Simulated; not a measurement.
Reaction (formal exchange of groups at the Al–C bond): `[CH3][Al]([NH2])[Cl]` + `ClCI` → `[NH2][Al]([Cl])[Cl]` + `CCI`

Calculated with an electronic-structure code (gas phase, PBE0-D4/def2-TZVP geometries, no zero-point term in ΔE). CCSD(T)/CBS adds triple-zeta CCSD(T) − MP2 to the extrapolated MP2 energy (def2 sets, frozen cores). DFT in def2-TZVPP. def2 core potentials past Kr. For I outer-core shells are correlated without core-valence functions, which leaves a few kJ/mol of doubt a bond. Each species was taken in one conformer, which may not be the lowest.

```tsv
species	B97M-V energy (Eh)
`[CH3][Al]([NH2])[Cl]`	-798.50241
`ClCI`	-797.10339
`[NH2][Al]([Cl])[Cl]`	-1218.73255
`CCI`	-376.94872
```

(1) Work out ΔE.

Largest T1 diagnostic among the species: 0.009.

Answers

(1) ΔE = (-1218.73255) + (-376.94872) − (-798.50241) − (-797.10339) = -0.07547 Eh = -198.1 kJ/mol. CCSD(T)/CBS gives -197.2 kJ/mol.

From r2SCAN to r2SCAN0 (25 % exact exchange), in def2-TZVPP and without D4, ΔE moves by −5.6 kJ/mol. In def2-TZVPP, CCSD(T) changes the Hartree–Fock value by +18.7 kJ/mol (the triples alone add +3.2 kJ/mol) and MP2 changes it by +15.4 kJ/mol. Leaving LDA and LC-ωPBE aside and taking each functional with its dispersion term where it has one, the values, not all of them listed here, spread over 22.0 kJ/mol, from BHLYP-D4 to PBE-D4.

Wall-clock times of runs on species here (5 to 9 atoms): LC-wPBE/def2-TZVPP single point (2 runs), 1.1 to 1.4 s each on 4 threads; PBE0-D4/def2-TZVP vibrational analysis (4 runs), 19 s to 2.3 min each on 2 to 4 threads. They ran on Arm Neoverse V1 or Arm Neoverse V2 (where recorded). Some hosts were shared, so the times are rough. The program was a development build.
